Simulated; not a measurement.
A made-up structure of C2HBF, doublet:

C1  (-0.685, 1.070, -0.259)
C2  (-0.116, 0.030, -0.012)
B3  (0.369, -1.347, 0.300)
F4  (0.561, -0.019, 1.154)
H5  (-1.170, 1.994, -0.476)
(Å)

It is relaxed with PBE-D4/def2-SVP and then PBE0-D4/def2-TZVP. Atoms count as bonded within 1.22 times the sum of their covalent radii (H–H: 0.88 Å). The end point is not checked to be a true minimum.

Q: Does its bonding change? (A judgement: the text doesn't fix the answer.)

A: Computed: Yes. Formed: none; broken: C2–F4.

Where it ends: The first stage lowers the energy by 5.78 eV in 15 steps. It ends as C₂HBF ([CH][C][B][F]):
C1  (-0.901, 1.240, -0.490)
C2  (-0.276, 0.351, 0.042)
B3  (0.418, -0.882, 0.520)
F4  (1.166, -1.017, 1.581)
H5  (-1.447, 2.035, -0.946)
(Å)

Labels in which every atom is bracketed show which atoms are joined, not bond orders.

For scale, one of the runs: PBE0-D4/def2-TZVP relaxation, 130 basis functions, launched by `dft run in.yaml --threads 2 --pin off --events-out ev --progress --plain --max-ram 4352MiB`. The run took about 20 s on 2 CPU threads of an Arm Neoverse V2 (shared host).
